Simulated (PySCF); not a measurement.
Field gradients from PBE0/pcSseg-1 densities (PySCF, non-relativistic) at GFN2-xTB geometries, isolated species, one conformer each; χzz is the principal value of largest magnitude, with Q(14N) = 0.02044 b, Q(17O) = −0.0256 b, Q(33S) = −0.0678 b. Where η is near 1, a small change in the tensor can flip the sign of χzz. GFN2-xTB bond lengths can be off by several hundredths of an ångström, more for odd bonds, and the gradients follow them. These gradients aren't converged with respect to the basis.

Question: Rank these 14N sites by the size of the quadrupole coupling, smallest first.
A. N8 (silicon-bound nitrogen) in `[CH2:1]=[CH:2][C:3](=[O:4])[NH:5][Si@@H:6]([CH3:7])[NH2:8]`
B. N10 (pyridine-type nitrogen) in `[CH3:1][c:2]1[cH:3][n:4][c:5]([C:6]([F:7])([F:8])[F:9])[n:10][n:11]1`
C. The nitrile nitrogen of `COc1pc(C#N)cs1`
D. The C=N nitrogen of `C/N=C/[SiH](OC)OC`
E. N6 (pyrrole-type nitrogen) in `[CH2:1]=[CH:2][c:3]1[cH:4][n:5][nH:6][c:7]1[CH3:8]`
F. The silicon-bound nitrogen of `CN[SiH2]SC(C)C`

Answer: E (3.535 MHz), A (4.231 MHz), C (4.592 MHz), F (5.264 MHz), D (5.666 MHz), B (6.295 MHz).

These 17O couplings (χzz in MHz, η) are listed in rising order: (-10.50, 0.41); (-9.783, 0.15); (8.979, 0.14); (11.65, 0.42); (12.25, 0.95). Assign them to: O2 (silyl ether oxygen) in `[CH3:1][O:2][SiH2:3][O:4][CH2:5][CH:6]([Cl:7])[Cl:8]`; the aldehyde oxygen of `N[Si]1(N)CC[C@@H]1C=O`; O2 (ether oxygen) in `[CH3:1][O:2][C@H:3]([CH2:4][F:5])[C:6]([NH2:7])=[O:8]`; the amide oxygen of `C=CC(=O)N[Si@@H](C)N`; the silyl ether oxygen of `C=NC(=C)O[SiH2]NC`.

-10.50 MHz, η 0.41: O2 (silyl ether oxygen) in `[CH3:1][O:2][SiH2:3][O:4][CH2:5][CH:6]([Cl:7])[Cl:8]`; -9.783 MHz, η 0.15: the silyl ether oxygen of `C=NC(=C)O[SiH2]NC`; 8.979 MHz, η 0.14: the amide oxygen of `C=CC(=O)N[Si@@H](C)N`; 11.65 MHz, η 0.42: the aldehyde oxygen of `N[Si]1(N)CC[C@@H]1C=O`; 12.25 MHz, η 0.95: O2 (ether oxygen) in `[CH3:1][O:2][C@H:3]([CH2:4][F:5])[C:6]([NH2:7])=[O:8]`.

These 33S couplings (χzz in MHz, η) are listed in rising order: (-29.75, 0.67); (35.13, 0.94); (38.85, 0.91). Assign them to: the sulfide sulfur of `CSc1ncccp1`; the sulfur bonded to C and Si of `CS[SiH2]NC(C)C`; the thiophene-type sulfur of `COc1pc(C#N)cs1`.

-29.75 MHz, η 0.67: the thiophene-type sulfur of `COc1pc(C#N)cs1`; 35.13 MHz, η 0.94: the sulfur bonded to C and Si of `CS[SiH2]NC(C)C`; 38.85 MHz, η 0.91: the sulfide sulfur of `CSc1ncccp1`.

All sites together:

| nucleus | site | Vzz (au) | η | χzz (MHz) |
| --- | --- | --- | --- | --- |
| 14N | the nitrile nitrogen of COc1pc(C#N)cs1 | -0.956 | 0.12 | -4.592 |
| 14N | N10 (pyridine-type nitrogen) in [CH3:1][c:2]1[cH:3][n:4][c:5]([C:6]([F:7])([F:8])[F:9])[n:10][n:11]1 | -1.311 | 0.19 | -6.295 |
| 14N | the silicon-bound nitrogen of CN[SiH2]SC(C)C | -1.096 | 0.33 | -5.264 |
| 14N | N6 (pyrrole-type nitrogen) in [CH2:1]=[CH:2][c:3]1[cH:4][n:5][nH:6][c:7]1[CH3:8] | -0.736 | 0.36 | -3.535 |
| 14N | the C=N nitrogen of C/N=C/[SiH](OC)OC | -1.180 | 0.45 | -5.666 |
| 14N | N8 (silicon-bound nitrogen) in [CH2:1]=[CH:2][C:3](=[O:4])[NH:5][Si@@H:6]([CH3:7])[NH2:8] | -0.881 | 0.33 | -4.231 |
| 17O | O2 (silyl ether oxygen) in [CH3:1][O:2][SiH2:3][O:4][CH2:5][CH:6]([Cl:7])[Cl:8] | 1.745 | 0.41 | -10.50 |
| 17O | the aldehyde oxygen of N[Si]1(N)CC[C@@H]1C=O | -1.937 | 0.42 | 11.65 |
| 17O | O2 (ether oxygen) in [CH3:1][O:2][C@H:3]([CH2:4][F:5])[C:6]([NH2:7])=[O:8] | -2.036 | 0.95 | 12.25 |
| 17O | the amide oxygen of C=CC(=O)N[Si@@H](C)N | -1.493 | 0.14 | 8.979 |
| 17O | the silyl ether oxygen of C=NC(=C)O[SiH2]NC | 1.626 | 0.15 | -9.783 |
| 33S | the sulfide sulfur of CSc1ncccp1 | -2.439 | 0.91 | 38.85 |
| 33S | the sulfur bonded to C and Si of CS[SiH2]NC(C)C | -2.205 | 0.94 | 35.13 |
| 33S | the thiophene-type sulfur of COc1pc(C#N)cs1 | 1.868 | 0.67 | -29.75 |

Time and hardware: 12 timed runs behind this (PBE0/pcSseg-1 NMR shielding; inputs of 13 to 20 atoms) took 27 to 87 s of wall time each (median 51 s), on one thread of various Arm Neoverse and Intel Xeon processors (where recorded). Some hosts were shared with other jobs.
